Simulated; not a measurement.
Reactions of C₄H₂F₄ (`FC=CC(F)=C(F)F`).

Program: an electronic-structure code. Geometries: PBE0-D4/def2-TZVP. ΔE: electronic, gas phase. CBS: MP2 limit from def2 TZ/QZ plus the TZ coupled-cluster correction, frozen cores. This one scheme is used for every species, atoms too. For atomizations the MP2-based limit and the directly extrapolated one differ by several kJ/mol either way, and by 10 to 25 for some Ge, Se and Sn compounds, so smaller differences from it don't rank the levels. Double bonds are as drawn, so ΔE can hold a change between cis and trans. Functionals use def2-TZVPP. Open shells (•) are unrestricted, without spin–orbit coupling. Spin–orbit coupling would lower the free atoms: a little for C, F. For Br outer-core shells are correlated without core-valence functions, so the limit isn't a true one: a few kJ/mol of doubt a bond, and 10 to 20 or more in all where bonds break to atoms. Scalar relativity is left out up to krypton. One conformer a species, not always the lowest.

| reaction | PBE-D4 (kJ/mol) | r2SCAN-D4 (kJ/mol) | CCSD(T)/CBS(def2) (kJ/mol) |
| --- | --- | --- | --- |
| `F/C=C/C(F)=C(F)F` + H₂O → `O/C=C\F` + `FC=C(F)F` | 63 | 66 | 66 |
| `F/C=C/C(F)=C(F)F` → `FC(F)=CC=C(F)F` | -47 | -50 | -45 |
| `F/C=C/C(F)=C(F)F` + H–F → tetrafluoroethylene + `C=CF` | 81 | 81 | 88 |
| `F/C=C/C(F)=C(F)F` + H₂ → `F/C=C\C=C(F)F` + H–F | -117 | -118 | -137 |
| `F/C=C/C(F)=C(F)F` + H₂ → `F/C=C/C(F)=C\F` + H–F | -82 | -81 | -105 |
| `F/C=C/C(F)=C(F)F` → `F/C=C(/F)C=C(F)F` | -10 | -11 | -8 |
| `F/C=C/C(F)=C(F)F` → 4 C• + 4 F• + 2 H• | 4613 | 4411 | 4343 |
| `F/C=C/C(F)=C(F)F` + HBr → `FC(F)=C(F)Br` + `C=CF` | 65 | 70 | 64 |
| `F/C=C/C(F)=C(F)F` + HCl → `F/C=C/Cl` + `FC=C(F)F` | 67 | 73 | 65 |
| `F/C=C/C(F)=C(F)F` → `FC1=C(F)[C@@H](F)[C@@H]1F` | 25 | 32 | 18 |

Largest T1 diagnostic: 0.013, for `F/C=C(/F)C=C(F)F`.

Wall times of runs on species here (2 to 10 atoms): PBE-D4/def2-TZVPP single point (17 runs), 0.1 to 3.2 s each; r2SCAN-D4/def2-TZVPP single point (17 runs), 0.2 to 6.5 s each; PBE0-D4/def2-TZVP relaxation (17 runs), 0.15 to 37 s each; PBE0-D4/def2-TZVP vibrational analysis (17 runs), 0.15 s to 3.8 min each. They ran on 2 to 8 threads of various AMD EPYC, Arm Neoverse and Intel Xeon processors (where recorded). Some hosts were shared, so the times are rough. The program was a development build.
